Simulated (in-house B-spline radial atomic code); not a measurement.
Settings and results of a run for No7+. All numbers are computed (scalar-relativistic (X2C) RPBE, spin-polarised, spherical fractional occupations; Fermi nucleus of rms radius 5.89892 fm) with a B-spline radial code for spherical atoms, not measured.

Command:
```bash
python run_scf.py task.json out
```
Settings (nuclear radius in fm, mass in u):
```
Z                102
configuration    [Rn] 5f9
hamiltonian      x2c
method           rpbe,pbe
spin_polarised   True
nucleus          fermi
rms_radius       5.89892
atomic_mass      259.101
speed_of_light   137.035999084
```

Output (hartree, bohr):
```
 radial grid: 67 intervals, B-splines of order 8, outer radius 24.9351 bohr

 iter        energy (Eh)    residual
    1      -36554.862865    2.22e+00
    2      -36576.137466    8.79e-01
    3      -36589.530046    2.29e-01
    4      -36590.181080    6.71e-02
    5      -36590.236184    2.43e-02
    6      -36590.245023    4.58e-03
    7      -36590.245293    1.76e-03
    8      -36590.245379    1.01e-04
    9      -36590.245379    5.99e-06
   10      -36590.245379    1.25e-07

 total energy                    -36590.24538
 kinetic                           47880.6244
 electron-nucleus                 -96991.1288
 Hartree                           13111.9789
 exchange-correlation               -591.7199

 orbital      occ     eigenvalue          <r>       <r^2>       <1/r>       r_max
 1s up      1.000     -5485.5764    0.0106068  0.00016657     179.694    0.005501
 1s down    1.000     -5485.5765    0.0106068  0.00016657     179.694    0.005501
 2s up      1.000     -1071.4478    0.0475419  0.00275788     43.8416     0.04058
 2s down    1.000     -1071.4466    0.0475417  0.00275785     43.8417     0.04058
 2p up      3.000      -863.9773    0.0458815  0.00260525     28.6115     0.03506
 2p down    3.000      -863.9761    0.0458812  0.00260522     28.6116     0.03506
 3s up      1.000      -282.2890     0.125272    0.018142     15.1071      0.1168
 3s down    1.000      -282.2536     0.125265   0.0181402     15.1085      0.1168
 3p up      3.000      -225.7801     0.131314   0.0201469     11.1556      0.1213
 3p down    3.000      -225.7423     0.131307   0.0201448     11.1565      0.1213
 3d up      5.000      -180.1839     0.121498   0.0172526     9.85694      0.1002
 3d down    5.000      -180.1536     0.121488   0.0172498     9.85777      0.1002
 4s up      1.000       -79.0758     0.269997    0.082498     6.30348      0.2591
 4s down    1.000       -79.0543     0.270024   0.0825096     6.30184      0.2591
 4p up      3.000       -60.5716     0.293887   0.0982624     4.95627      0.2803
 4p down    3.000       -60.5540     0.293884   0.0982511     4.95567      0.2803
 4d up      5.000       -43.4260     0.305616    0.107449     4.35814      0.2844
 4d down    5.000       -43.4061     0.305569    0.107398     4.35808      0.2844
 5s up      1.000       -21.5257     0.545598    0.332944     2.81478       0.525
 5s down    1.000       -21.4243     0.544636    0.331819     2.82253      0.5243
 5p up      3.000       -15.4957      0.61531    0.424874     2.27177      0.5856
 5p down    3.000       -15.3700     0.614209    0.423481     2.27781      0.5847
 4f up      7.000       -26.9728     0.294676    0.100674     3.99536      0.2422
 4f down    7.000       -26.9397     0.294615    0.100603     3.99537      0.2423
 5d up      5.000        -9.5675     0.706409    0.565196     1.89545      0.6529
 5d down    5.000        -9.4260     0.705726    0.564507     1.89912      0.6516
 6s up      1.000        -6.0859      1.13121     1.42215     1.23166       1.065
 6s down    1.000        -5.9786      1.13872      1.4411     1.22022       1.069
 6p up      3.000        -4.4356      1.34237     2.00505    0.980653       1.249
 6p down    3.000        -4.3608      1.35457     2.04105    0.968722       1.257
 5f up      7.000        -4.1962     0.899032    0.941113     1.44168      0.7592
 5f down    2.000        -4.0593     0.905915    0.958402     1.43439      0.7584
```

Run time, properties included: 0.39 s on 1 thread of Arm Neoverse V2, on a shared host.

One-electron X2C: radii and densities carry no picture-change correction, so inner-shell <1/r> comes out high (for 1s by about 2 % at Z = 33, 5 % at 54, 10 % at 75, 30 % at 118) and <r> low.
